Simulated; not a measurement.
Polarisability of the californium ion Cf+, [Rn] 5f10 7s1, at imaginary frequency. Calculated with a radial shooting solver on a logarithmic mesh with Libxc functionals: scalar-relativistic Kohn-Sham, LDA (Slater exchange, Perdew-Wang correlation), spin-unpolarised, spherical densities, finite nucleus; Fermi nuclear charge, rms radius 5.84 fm (estimated from 0.836 A^(1/3) + 0.57 fm). Response by self-consistent Sternheimer equations with the Hartree and adiabatic LDA kernel, the relativistic mass of each level held fixed and spin-orbit coupling left out.

| w (hartree) | alpha1(iw) (bohr^3) |
|---|---|
| 0.00266 | 49.45 |
| 0.0143 | 49.18 |
| 0.0360 | 47.73 |
| 0.0697 | 43.67 |
| 0.118 | 36.31 |
| 0.186 | 27.27 |
| 0.280 | 19.24 |
| 0.413 | 13.46 |
| 0.605 | 9.568 |
| 0.892 | 6.775 |
| 1.35 | 4.554 |
| 2.12 | 2.749 |
| 3.59 | 1.400 |
| 6.94 | 0.5338 |
| 17.5 | 0.1188 |

Static values: alpha1 = 49.46 bohr^3 (7.329 angstrom^3; uncoupled 87.36). C6 = 442.4, triple-dipole C9 = 14370 atomic units. One-pole (London) frequency 4 C6 / (3 alpha1^2) = 0.241 hartree, against 0.354 for minus the highest occupied eigenvalue.

Time and hardware: the calculation behind this took 2.2 s (wall time) on one thread (processor not recorded).
